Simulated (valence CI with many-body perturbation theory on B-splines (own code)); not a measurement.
## Fr81+: electric-dipole lines

Level of theory: configuration interaction combined with many-body perturbation theory (CI+MBPT): four valence electrons over a frozen Dirac-Fock core [He], radial functions for each j: 11 s, 11 p, 10 d, 8 f, 5 g, 2 h, with the one-electron correlation potential Σ1, the two-electron term Σ2, the three-electron term Σ3, Breit, model QED; selected CI, second order for the rest, scaled by the run's own slope (own B-spline code, finite nucleus).

The last digits are not significant, and no measured levels were compared; by estimate large intervals hold to a few tenths of a per cent, small ones and those within an open d or f shell to about a per cent. Among the levels kept, up to 1100 cm⁻¹ of a level comes from second order outside the variational space, and about a tenth of that is noise between levels of different J, which matters for small intervals.

Lines 51 to 100 of 581 in falling wavelength, among levels below 180230 × 10³ cm⁻¹, chosen from the strongest by gf and those to the six lowest levels. Wavelengths and rates use the calculated energies. Electric multipoles are in the length gauge, E1 and E2 with the static RPA response of the core. Weak lines are less certain than strong ones. Lines between different terms over intervals too small for the method are left out, as are lines whose strength nearly cancels. The highest levels of a list are the least certain.

Levels are named by their leading jj configuration (3d3/2^4 stands for four electrons in 3d with j = 3/2), which in mixed levels can hold well under half, so a name can repeat and another be missing. Letters in brackets count levels of one name in rising energy.

| λ vac (Å) | Upper | Lower | A (s⁻¹) | log gf | Branch % |
| --- | --- | --- | --- | --- | --- |
| 34.80 | (2s 2p1/2 2p3/2 3d5/2) J=4 [b] | (2s 2p1/2 2p3/2 3p3/2) J=4 | 5.74e+10 | -1.03 | 0.0 |
| 34.56 | (2s 2p1/2^2 4d3/2) J=2 | (2s^2 2p1/2 4d3/2) J=1 | 7.45e+10 | -1.18 | 0.0 |
| 34.53 | (2s 2p1/2 2p3/2 3d5/2) J=1 [a] | (2s 2p1/2 2p3/2 3p3/2) J=1 [a] | 1.18e+11 | -1.20 | 0.0 |
| 34.19 | (2p1/2^2 2p3/2 3d5/2) J=1 | (2p1/2^2 2p3/2 3p3/2) J=1 | 1.39e+11 | -1.14 | 0.0 |
| 33.84 | (2s 2p1/2^2 4p3/2) J=2 | (2s^2 2p1/2 4p3/2) J=1 | 1.36e+11 | -0.93 | 0.1 |
| 33.51 | (2s^2 2p3/2 3d5/2) J=1 | (2s^2 2p3/2 3p3/2) J=1 | 1.36e+11 | -1.16 | 0.0 |
| 33.09 | (2s 2p1/2^2 3p3/2) J=2 | (2s^2 2p1/2 3p3/2) J=1 | 8.81e+10 | -1.14 | 0.0 |
| 32.47 | (2s 2p1/2^2 2p3/2) J=2 | (2s^2 2p1/2 2p3/2) J=2 | 2.31e+10 | -1.74 | 44.7 |
| 32.45 | (2p1/2^2 2p3/2 3p3/2) J=3 | (2s 2p1/2 2p3/2 3p3/2) J=2 [c] | 8.67e+10 | -1.02 | 0.0 |
| 31.05 | (2s 2p1/2^2 2p3/2) J=2 | (2s^2 2p1/2 2p3/2) J=1 | 2.83e+10 | -1.69 | 54.7 |
| 30.61 | (2s^2 2p1/2 4d3/2) J=1 | (2s^2 2p1/2 4p1/2) J=0 | 9.41e+11 | -0.40 | 0.1 |
| 30.11 | (2s 2p1/2^2 4d3/2) J=1 | (2s 2p1/2^2 4p1/2) J=1 | 5.04e+11 | -0.69 | 0.1 |
| 30.08 | (2s 2p1/2^2 4d3/2) J=1 | (2s 2p1/2^2 4p1/2) J=0 | 9.83e+11 | -0.40 | 0.2 |
| 30.00 | (2s^2 2p1/2 4d3/2) J=2 | (2s^2 2p1/2 4p1/2) J=1 | 1.47e+12 | 0.00 | 0.3 |
| 29.96 | (2s 2p1/2^2 4d3/2) J=2 | (2s 2p1/2^2 4p1/2) J=1 | 1.40e+12 | -0.03 | 0.3 |
| 29.67 | (2s 2p1/2^2 4p3/2) J=1 | (2s 2p1/2^2 4s) J=0 | 1.21e+12 | -0.32 | 0.2 |
| 29.18 | (2s^2 2p1/2 4d3/2) J=1 | (2s^2 2p1/2 4p1/2) J=1 | 5.75e+11 | -0.66 | 0.0 |
| 28.95 | (2s^2 2p1/2 4p3/2) J=2 | (2s^2 2p1/2 4s) J=1 | 1.92e+12 | 0.08 | 1.6 |
| 28.90 | (2s^2 2p1/2 4p3/2) J=1 | (2s^2 2p1/2 4s) J=1 | 6.79e+11 | -0.59 | 0.6 |
| 28.77 | (2s^2 2p1/2 4p3/2) J=1 | (2s^2 2p1/2 4s) J=0 | 1.31e+12 | -0.31 | 1.1 |
| 28.71 | (2s 2p1/2^2 4p3/2) J=2 | (2s 2p1/2^2 4s) J=1 | 1.80e+12 | 0.05 | 1.5 |
| 28.51 | (2s 2p1/2^2 4p3/2) J=1 | (2s 2p1/2^2 4s) J=1 | 6.73e+11 | -0.61 | 0.1 |
| 26.36 | (2s 2p1/2 2p3/2^2) J=1 [a] | (2s^2 2p3/2^2) J=2 | 4.66e+10 | -1.84 | 0.0 |
| 26.01 | (2s 2p1/2 2p3/2^2) J=2 [b] | (2s^2 2p3/2^2) J=2 | 3.60e+10 | -1.74 | 0.0 |
| 25.81 | (2p1/2^2 2p3/2 3d3/2) J=3 | (2s 2p1/2 2p3/2 3d3/2) J=4 | 1.08e+11 | -1.12 | 0.1 |
| 25.63 | (2p1/2^2 2p3/2 3d5/2) J=3 | (2s 2p1/2 2p3/2 3d5/2) J=4 [b] | 8.55e+10 | -1.23 | 0.0 |
| 25.63 | (2p1/2^2 2p3/2 3d5/2) J=4 | (2s 2p1/2 2p3/2 3d5/2) J=5 | 1.09e+11 | -1.01 | 0.1 |
| 25.47 | (2p1/2^2 2p3/2 3p1/2) J=2 | (2s 2p1/2 2p3/2 3p1/2) J=3 | 1.22e+11 | -1.23 | 0.0 |
| 25.21 | (2s 2p1/2^2 2p3/2) J=1 | (2s^2 2p1/2 2p3/2) J=2 | 8.46e+10 | -1.62 | 0.1 |
| 24.34 | (2s 2p1/2^2 2p3/2) J=1 | (2s^2 2p1/2 2p3/2) J=1 | 1.85e+10 | -2.31 | 0.0 |
| 22.82 | (2p1/2^2 2p3/2^2) J=2 | (2s 2p1/2 2p3/2^2) J=3 | 1.60e+11 | -1.20 | 0.2 |
| 13.07 | (2s 2p1/2 2p3/2 3d5/2) J=3 [c] | (2p1/2^2 2p3/2 3s) J=2 | 3.81e+11 | -1.17 | 0.0 |
| 13.01 | (2s^2 2p3/2 3d5/2) J=3 | (2s 2p1/2 2p3/2 3s) J=2 [c] | 4.34e+11 | -1.11 | 0.0 |
| 12.90 | (2s 2p1/2 2p3/2 3d3/2) J=3 [b] | (2s 2p1/2 2p3/2 3p1/2) J=2 [b] | 2.18e+12 | -0.42 | 0.1 |
| 12.86 | (2s 2p1/2 2p3/2 3d3/2) J=2 [d] | (2s 2p1/2 2p3/2 3p1/2) J=1 [c] | 2.93e+12 | -0.44 | 0.1 |
| 12.86 | (2s 2p1/2 2p3/2 3d3/2) J=1 [d] | (2s 2p1/2 2p3/2 3p1/2) J=1 [c] | 2.43e+12 | -0.74 | 0.1 |
| 12.81 | (2s^2 2p1/2 3d3/2) J=1 | (2s^2 2p1/2 3p1/2) J=0 | 2.88e+12 | -0.67 | 0.1 |
| 12.78 | (2s 2p1/2 2p3/2 3d3/2) J=2 [b] | (2s 2p1/2 2p3/2 3p1/2) J=2 [b] | 3.04e+12 | -0.43 | 0.1 |
| 12.75 | (2s 2p1/2 2p3/2 3d3/2) J=3 [a] | (2s 2p1/2 2p3/2 3p1/2) J=3 | 3.99e+11 | -1.17 | 0.0 |
| 12.70 | (2s 2p1/2 2p3/2 3d3/2) J=0 [b] | (2s 2p1/2 2p3/2 3p1/2) J=1 [c] | 2.95e+12 | -1.15 | 0.1 |
| 12.66 | (2s 2p1/2 2p3/2 3p3/2) J=2 [a] | (2s 2p1/2 2p3/2 3s) J=2 [b] | 7.28e+11 | -1.06 | 0.1 |
| 12.62 | (2s 2p1/2 2p3/2 3d3/2) J=1 [b] | (2s 2p1/2 2p3/2 3p1/2) J=2 [b] | 3.99e+12 | -0.54 | 0.1 |
| 12.59 | (2s^2 2p1/2 3d5/2) J=2 | (2s 2p1/2^2 3s) J=1 | 5.17e+11 | -1.21 | 0.0 |
| 12.52 | (2s^2 2p3/2 3d3/2) J=2 | (2s^2 2p3/2 3p1/2) J=2 | 2.27e+12 | -0.57 | 0.1 |
| 12.51 | (2s^2 2p3/2 3d3/2) J=2 | (2s^2 2p3/2 3p1/2) J=1 | 2.33e+12 | -0.56 | 0.1 |
| 12.50 | (2p1/2^2 2p3/2 3d3/2) J=2 | (2p1/2^2 2p3/2 3p1/2) J=2 | 2.32e+12 | -0.57 | 0.5 |
| 12.49 | (2p1/2^2 2p3/2 3d3/2) J=2 | (2p1/2^2 2p3/2 3p1/2) J=1 | 2.38e+12 | -0.56 | 0.6 |
| 12.48 | (2s 2p1/2 2p3/2 3d3/2) J=2 [a] | (2s 2p1/2 2p3/2 3p1/2) J=2 [a] | 2.29e+12 | -0.57 | 0.2 |
| 12.47 | (2s 2p1/2^2 3d3/2) J=1 | (2s 2p1/2^2 3p1/2) J=0 | 3.20e+12 | -0.65 | 0.7 |
| 12.44 | (2s 2p1/2^2 3d3/2) J=1 | (2s 2p1/2^2 3p1/2) J=1 | 1.66e+12 | -0.94 | 0.3 |

Run time: the run behind this took 1.8 min of wall time on one thread of Arm Neoverse V1. The host was shared with other jobs, which can slow a run.
